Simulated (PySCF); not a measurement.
Isomers of C7H9NOSi, mass 151.045 u with the commonest isotopes. Theory: PBE0/pcSseg-1 in PySCF (dipole) on a GFN2-xTB geometry, gas phase. One conformer each, none proved a minimum here; rigid rotors.

Task: Order these by rotational constant B, largest first.
A. `[N:1]#[C:2]/[CH:3]=[CH:4]\[C:5]1=[CH:6][CH2:7][SiH2:8][CH2:9][O:10]1` with C3–C4–C5–C6 176°, C5–C6–C7–Si8 -15°, C6–C7–Si8–C9 36°, C7–Si8–C9–O10 -53°, Si8–C9–O10–C5 49°
B. `[CH:1]#[C:2][CH2:3][Si@@H:4]1[CH2:5][C@@H:6]([C:7]#[N:8])[CH2:9][O:10]1` with C2–C3–Si4–C5 42°, C3–Si4–C5–C6 -138°, Si4–C5–C6–C7 -84°, C5–C6–C9–O10 -34°, C6–C9–O10–Si4 16°
C. `[CH2:1]=[CH:2][C:3]1=[C:4]([Si@@H:5]([C:6]#[N:7])[O:8][CH3:9])[CH2:10]1` with C1–C2–C3–C4 -178°, C3–C4–Si5–C6 -116°, C4–Si5–O8–C9 -175°
D. `[N:1]#[C:2]/[CH:3]=[CH:4]/[C:5]1=[CH:6][CH2:7][SiH2:8][CH2:9][O:10]1` with C3–C4–C5–C6 180°, C5–C6–C7–Si8 -15°, C6–C7–Si8–C9 37°, C7–Si8–C9–O10 -54°, Si8–C9–O10–C5 48°
E. `[N:1]#[C:2][C@@H:3]([SiH3:4])[CH2:5][c:6]1[cH:7][cH:8][cH:9][o:10]1` with C2–C3–C5–C6 -178°, C3–C5–C6–C7 120°

Result: A (763.6 MHz), B (701.6 MHz), E (663.5 MHz), C (620.8 MHz), D (499.9 MHz).

Task: Order these by rotational constant C, smallest first.
A. `[N:1]#[C:2]/[CH:3]=[CH:4]/[C:5]1=[CH:6][CH2:7][SiH2:8][CH2:9][O:10]1` with C3–C4–C5–C6 180°, C5–C6–C7–Si8 -15°, C6–C7–Si8–C9 37°, C7–Si8–C9–O10 -54°, Si8–C9–O10–C5 48°
B. `[CH2:1]=[CH:2][C:3]1=[C:4]([Si@@H:5]([C:6]#[N:7])[O:8][CH3:9])[CH2:10]1` with C1–C2–C3–C4 -178°, C3–C4–Si5–C6 -116°, C4–Si5–O8–C9 -175°
C. `[N:1]#[C:2]/[CH:3]=[CH:4]\[C:5]1=[CH:6][CH2:7][SiH2:8][CH2:9][O:10]1` with C3–C4–C5–C6 176°, C5–C6–C7–Si8 -15°, C6–C7–Si8–C9 36°, C7–Si8–C9–O10 -53°, Si8–C9–O10–C5 49°
D. `[CH:1]#[C:2][CH2:3][Si@@H:4]1[CH2:5][C@@H:6]([C:7]#[N:8])[CH2:9][O:10]1` with C2–C3–Si4–C5 42°, C3–Si4–C5–C6 -138°, Si4–C5–C6–C7 -84°, C5–C6–C9–O10 -34°, C6–C9–O10–Si4 16°

Result: A (452.0 MHz), B (507.6 MHz), C (595.7 MHz), D (670.5 MHz).

Task: Order these by rotational constant A, largest first.
A. `[CH2:1]=[CH:2][C:3]1=[C:4]([Si@@H:5]([C:6]#[N:7])[O:8][CH3:9])[CH2:10]1` with C1–C2–C3–C4 -178°, C3–C4–Si5–C6 -116°, C4–Si5–O8–C9 -175°
B. `[N:1]#[C:2]/[CH:3]=[CH:4]\[C:5]1=[CH:6][CH2:7][SiH2:8][CH2:9][O:10]1` with C3–C4–C5–C6 176°, C5–C6–C7–Si8 -15°, C6–C7–Si8–C9 36°, C7–Si8–C9–O10 -53°, Si8–C9–O10–C5 49°
C. `[N:1]#[C:2][C@@H:3]([SiH3:4])[CH2:5][c:6]1[cH:7][cH:8][cH:9][o:10]1` with C2–C3–C5–C6 -178°, C3–C5–C6–C7 120°
D. `[CH:1]#[C:2][CH2:3][Si@@H:4]1[CH2:5][C@@H:6]([C:7]#[N:8])[CH2:9][O:10]1` with C2–C3–Si4–C5 42°, C3–Si4–C5–C6 -138°, Si4–C5–C6–C7 -84°, C5–C6–C9–O10 -34°, C6–C9–O10–Si4 16°
E. `[N:1]#[C:2]/[CH:3]=[CH:4]/[C:5]1=[CH:6][CH2:7][SiH2:8][CH2:9][O:10]1` with C3–C4–C5–C6 180°, C5–C6–C7–Si8 -15°, C6–C7–Si8–C9 37°, C7–Si8–C9–O10 -54°, Si8–C9–O10–C5 48°

Result: E (3707 MHz), D (2601 MHz), C (2468 MHz), B (2372 MHz), A (1715 MHz).

| SMILES | point group | Ia (u·Å²) | Ib (u·Å²) | Ic (u·Å²) | κ | μa (D) | μb (D) | μc (D) |
| --- | --- | --- | --- | --- | --- | --- | --- | --- |
| C=CC1=C([Si@@H](C#N)OC)C1 | C1 | 294.63 | 814.11 | 995.57 | -0.81 | 1.88 | 3.10 | 1.44 |
| C#CC[Si@@H]1C[C@@H](C#N)CO1 | C1 | 194.32 | 720.34 | 753.78 | -0.97 | 2.98 | 1.79 | 1.13 |
| N#C/C=C\C1=CC[SiH2]CO1 | C1 | 213.09 | 661.83 | 848.36 | -0.81 | 3.72 | 3.39 | 0.44 |
| N#C/C=C/C1=CC[SiH2]CO1 | C1 | 136.34 | 1011.03 | 1118.21 | -0.97 | 6.61 | 0.28 | 0.72 |
| N#C[C@@H]([SiH3])Cc1ccco1 | C1 | 204.75 | 761.71 | 838.49 | -0.93 | 4.28 | 1.40 | 0.08 |

Timing: 5 timed runs behind this (PBE0/pcSseg-1 NMR shielding; inputs of 19 atoms) needed 59 s to 2 min of wall time each (median 69 s), on one thread of Arm Neoverse V1 or Intel Xeon at 2.5 GHz. The hosts were shared with other jobs.
